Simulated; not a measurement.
PBE against FCI for [AlHF]+, multiplicity 1. Each level is taken at its own relaxed geometries (where no basis is named, 6-31G; correlated levels with the program's default frozen cores; DFT functionals carry a dispersion term only where D3 is named).

The structure compared is the lowest at FCI among those that both levels reach and that pass the checks made (modes over 15 cm⁻¹, clear bonding, no singlet with degenerate open orbitals and, where defined, T1 under 0.022 for singlets or 0.03 for open shells and <S²> within 0.1 of the pure value). Its geometry at PBE:

```xyz
3

Al     0.0000     0.0000     0.0344
H      0.0000     0.0000     1.6180
F      0.0000     0.0000    -1.6525
```
Charge +1, spin multiplicity 1.

```tsv
quantity	HF	PBE	B3LYP (VWN5)	MP2	CCSD(T)	FCI
mean Al–H bond (Å)	1.552	1.584	1.567	1.567	1.583	(withheld)
mean F–Al bond (Å)	1.647	1.687	1.671	1.673	1.675	(withheld)
highest mode (cm⁻¹)	2141	1956	2017	2055	1953	(withheld)
harmonic zero-point energy (kcal/mol)	5.54	4.94	5.12	5.21	5.00	(withheld)
```

Task: Estimate the withheld FCI values from the levels shown.

Result: 
- mean Al–H bond (Å), FCI: 1.584
- mean F–Al bond (Å), FCI: 1.676
- highest mode (cm⁻¹), FCI: 1950
- harmonic zero-point energy (kcal/mol), FCI: 4.99

PBE − FCI: mean Al–H bond (Å) 0.000; mean F–Al bond (Å) +0.010; highest mode (cm⁻¹) +6; harmonic zero-point energy (kcal/mol) -0.05.

The ab initio and DFT runs are restricted. FCI started from a stationary point reached with frozen-core CCSD(T)/6-31G. Only some starts were tried; other isomers or loose complexes may lie lower. Modes are matched by rank, not by symmetry. 

Full CI is exact within this basis and frozen core, and small bases are far from the limit. Differences are taken before rounding.
FCI: Full CI is exact only within this basis and frozen core, and gives the lowest state of the symmetry of its starting determinant.
Bonds are judged by distance (1.2 times the sum of covalent radii, 1.32 for bridging hydrogen, 1.5 where pieces are held stiffly; atoms across a flat four-ring of two O, N, S or halogen bridges, and doubly bridged s-block atoms, are not joined).
